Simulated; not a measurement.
Trial structure: MoO2Cl2, start shape: square planar, trans Cl/O, Cl/O.

```xyz
5

Mo    -0.1199    -0.1199     0.0000
Cl     2.5270    -0.1199     0.0000
Cl    -0.1199     2.5270     0.0000
O     -2.1672    -0.1199     0.0000
O     -0.1199    -2.1672     0.0000
```
Charge 0, spin multiplicity 1.

Task: Where does a relaxation with B3LYP (VWN5)/def2-TZVP with def2 ECPs, restricted as run take it?

Result: After 8 energy evaluations the energy has fallen by 115.9 kcal/mol and the intended bonds are there, in a shape that is four-coordinate with largest angles of 171° and 171°, trans Cl/O, Cl/O. The end point (C2v): saddle of order 2, 243i, 73i cm⁻¹. The lowest imaginary mode moves mainly O4, O5.
Displaced along the imaginary mode, the structure relaxes by a further 87.0 kcal/mol and now the bonds are those of the previous point, in a shape that is tetrahedral (now against before: Cl–Mo 2.26 against 2.40 Å; sorted bond angles differing by up to 62°). The end point (C2v): minimum.

Final distances Mo1–Cl2 2.262 Å, Mo1–Cl3 2.262 Å, Mo1–O4 1.677 Å, Mo1–O5 1.677 Å; angles at Mo1 107, 110, 110, 110, 110, 112°.

Bonds are judged by distance (1.2 times the sum of covalent radii, 1.32 for bridging hydrogen, 1.5 where pieces are held stiffly; atoms across a flat four-ring of two O, N, S or halogen bridges, and doubly bridged s-block atoms, are not joined).
